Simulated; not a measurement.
Coulomb parameter of the 5f shell of the mendelevium ion Md2+ in the model configuration [Rn] 5f12 6d1, as a second difference U = [E(n + 1) + E(n - 1) - 2 E(n)] / (1)^2 with all orbitals relaxed. "Bare": the charge of the atom changes with n. "Screened": the 6d shell takes up the change at fixed total charge, which measures U(5f,5f) + U(6d,6d) - 2 U(5f,6d). Calculated with a radial shooting solver on a logarithmic mesh with Libxc functionals: scalar-relativistic Kohn-Sham, PBE, spin-unpolarised, spherical densities, finite nucleus; Fermi nuclear charge, rms radius 5.89 fm (estimated from 0.836 A^(1/3) + 0.57 fm).

case         configuration  E - E(n) (eV)
start        [Rn] 5f12 6d1          0.000
bare +1      [Rn] 5f13 6d1        -18.157
bare -1      [Rn] 5f11 6d1         32.892
screened +1      [Rn] 5f13         -8.991
screened -1  [Rn] 5f11 6d2         12.313

U(bare) = 14.735 eV, U(screened by 6d) = 3.322 eV, against the Slater integral F0(5f,5f) = 23.873 eV with frozen orbitals.

Time and hardware: 5 timed runs behind this needed 0.17 to 0.18 s of wall time each (median 0.17 s), on one thread (processor not recorded).
